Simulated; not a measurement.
A geometry optimisation was started from the structure below. TaF5 (intended: SMILES [F][Ta]([F])([F])([F])[F]), positions of Ta1 and F6 exchanged.

```xyz
6

Ta    -1.2430    -1.2070     0.5455
F      1.1915    -0.7132     1.1432
F     -1.1900     0.7123    -1.1354
F      0.1386     1.6005     0.8461
F      1.0996    -0.3901    -1.3979
F      0.0032    -0.0025    -0.0015
```
Charge 0, spin multiplicity 1.

Question: What does the optimisation end at, by PBE0/def2-TZVP with def2 ECPs, restricted?

Answer: After 13 energy evaluations the energy has fallen by 649.4 kcal/mol and the intended bonds are there. Against the start: Newly counted as bonds: Ta1–F4 (3.14 → 1.88 Å), Ta1–F5 (3.15 → 1.88 Å). The end point (D3h): minimum.

Final geometry:
```xyz
6

Ta    -0.0001     0.0000     0.0000
F      0.4104    -1.2587     1.2868
F     -1.6852     0.0335    -0.7535
F     -0.5750     1.1815     1.3388
F      0.5754    -1.1811    -1.3390
F      1.2743     1.2248    -0.5332
```

Spin–orbit coupling is left out, which matters for heavy atoms. Bonds are judged by distance (1.2 times the sum of covalent radii, 1.32 for bridging hydrogen, 1.5 where pieces are held stiffly; atoms across a flat four-ring of two O, N, S or halogen bridges, and doubly bridged s-block atoms, are not joined).
